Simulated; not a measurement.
Reactions of C₄H₁₃NSi (`CN(C)[SiH](C)C`).

Calculated with an electronic-structure code (gas phase, PBE0-D4/def2-TZVP geometries, no zero-point term in ΔE). CCSD(T)/CBS is the MP2 limit (def2-TZVPP, def2-QZVPP) plus CCSD(T) − MP2 in def2-TZVPP, frozen cores. This one scheme is used for every species. Functionals use def2-TZVPP. B3LYP here is the variant with VWN-RPA as its local correlation; programs differ in this. def2 core potentials past Kr. For Ga, Ge, I, K, Se outer-core shells are correlated without core-valence functions, which leaves a few kJ/mol of doubt a bond. Scalar relativity is left out up to krypton. Each species was taken in one conformer, which may not be the lowest.

```json
{"reaction": "`CN(C)[SiH](C)C` + `N[SiH2]F` → `CN[SiH2]F` + `C[SiH2]N(C)C`", "B3LYP-D4 (kJ/mol)": "81", "CCSD/CBS(def2) (kJ/mol)": "84", "ωB97X-V (kJ/mol)": "81", "PBE0-D4 (kJ/mol)": "83"}
{"reaction": "`CN(C)[SiH](C)C` + `Cl[SiH2][NH][GeH3]` → `C[SiH](C)[N]([GeH3])[SiH2]Cl` + `CNC`", "B3LYP-D4 (kJ/mol)": "-20", "CCSD/CBS(def2) (kJ/mol)": "-20", "ωB97X-V (kJ/mol)": "-19", "PBE0-D4 (kJ/mol)": "-21"}
{"reaction": "`CN(C)[SiH](C)C` + `O[CH2][ZnH]` → `C[SiH](C)CO` + `C[N](C)[ZnH]`", "B3LYP-D4 (kJ/mol)": "17", "CCSD/CBS(def2) (kJ/mol)": "15", "ωB97X-V (kJ/mol)": "14", "PBE0-D4 (kJ/mol)": "15"}
{"reaction": "`CN(C)[SiH](C)C` + `BN(C)[SiH2]C` → `BN([SiH2]C)[SiH](C)C` + `CN(C)C`", "B3LYP-D4 (kJ/mol)": "-19", "CCSD/CBS(def2) (kJ/mol)": "-22", "ωB97X-V (kJ/mol)": "-21", "PBE0-D4 (kJ/mol)": "-20"}
{"reaction": "`CN(C)[SiH](C)C` + `[K][I]` → `C[SiH](C)I` + `C[N](C)[K]`", "B3LYP-D4 (kJ/mol)": "226", "CCSD/CBS(def2) (kJ/mol)": "229", "ωB97X-V (kJ/mol)": "236", "PBE0-D4 (kJ/mol)": "225"}
{"reaction": "`CN(C)[SiH](C)C` + `BN[SiH2]C` → `BN([SiH2]C)[SiH](C)C` + `CNC`", "B3LYP-D4 (kJ/mol)": "-2", "CCSD/CBS(def2) (kJ/mol)": "-4", "ωB97X-V (kJ/mol)": "-3", "PBE0-D4 (kJ/mol)": "-3"}
{"reaction": "`CN(C)[SiH](C)C` + `C=C[NH][GaH2]` → `C[SiH](C)[NH][GaH2]` + `C=CN(C)C`", "B3LYP-D4 (kJ/mol)": "-24", "CCSD/CBS(def2) (kJ/mol)": "-27", "ωB97X-V (kJ/mol)": "-26", "PBE0-D4 (kJ/mol)": "-25"}
{"reaction": "`CN(C)[SiH](C)C` + H₂ → `C[SiH2]C` + `CNC`", "B3LYP-D4 (kJ/mol)": "32", "CCSD/CBS(def2) (kJ/mol)": "27", "ωB97X-V (kJ/mol)": "28", "PBE0-D4 (kJ/mol)": "27"}
{"reaction": "`CN(C)[SiH](C)C` + `[OH][GaH][SeH]` → `C[O][GaH][SeH]` + `C[SiH2]N(C)C`", "B3LYP-D4 (kJ/mol)": "98", "CCSD/CBS(def2) (kJ/mol)": "105", "ωB97X-V (kJ/mol)": "100", "PBE0-D4 (kJ/mol)": "104"}
```

**Question.** Give the CCSD(T)/CBS values in the same order. (Estimate.)

**Answer.** Computed: 85, -22, 14, -23, 222, -5, -28, 32, 106 kJ/mol.

Largest T1 diagnostic: 0.015, for `C[N](C)[ZnH]`.

Wall times of runs on species here (2 to 21 atoms): PBE0-D4/def2-TZVPP single point (24 runs), 0.05 to 11 s each on 2 to 4 threads, plus one NVIDIA H100 GPU for 5 of the runs; wB97X-V/def2-TZVPP single point (24 runs), 0.15 to 14 s each on 2 to 4 threads, plus one NVIDIA H100 GPU for 5 of the runs; PBE0-D4/def2-TZVP relaxation (24 runs), 0.15 s to 2.1 min each on 2 to 4 threads, plus one NVIDIA H100 GPU for 5 of the runs; PBE0-D4/def2-TZVP vibrational analysis (20 runs), 0.15 s to 4.5 min each on 2 to 4 threads, plus one NVIDIA H100 GPU for 2 of the runs. They ran on various AMD EPYC, Arm Neoverse and Intel Xeon processors (where recorded). Some hosts and some GPUs were shared, and the program was a development build.
